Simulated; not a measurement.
Values are calculated unless marked as measured or tabulated.
Polarisability of neutral seaborgium, [Rn] 5f14 6d4 7s2, at imaginary frequency. Level of theory: scalar-relativistic Kohn-Sham, exchange-only LDA, spin-polarised, spherical densities, finite nucleus; open shells are filled with parallel spins first (spin-orbit coupling, left out, can overturn this in heavy ions); Fermi nuclear charge, rms radius 5.97 fm (estimated from 0.836 A^(1/3) + 0.57 fm) (a radial shooting solver on a logarithmic mesh with Libxc functionals). Response by self-consistent Sternheimer equations with the Hartree and adiabatic exchange-only LDA kernel, the relativistic mass of each level held fixed and spin-orbit coupling left out.

w (hartree),alpha1(iw) (bohr^3)
0.00266,67.44
0.0143,67.07
0.0360,65.14
0.0697,60.06
0.118,51.46
0.186,40.78
0.280,30.09
0.413,20.90
0.605,13.82
0.892,8.752
1.35,5.287
2.12,2.979
3.59,1.487
6.94,0.5803
17.5,0.1309

Static values: alpha1 = 67.46 bohr^3 (9.996 angstrom^3; uncoupled 143.6). C6 = 882.1, triple-dipole C9 = 40120 atomic units. One-pole (London) frequency 4 C6 / (3 alpha1^2) = 0.258 hartree, against 0.136 for minus the highest occupied eigenvalue. Recommended static value: 40 bohr^3 (Schwerdtfeger and Nagle, 2023 table).

Run time: the calculation behind this took 4.2 s of wall time on one thread (processor not recorded).
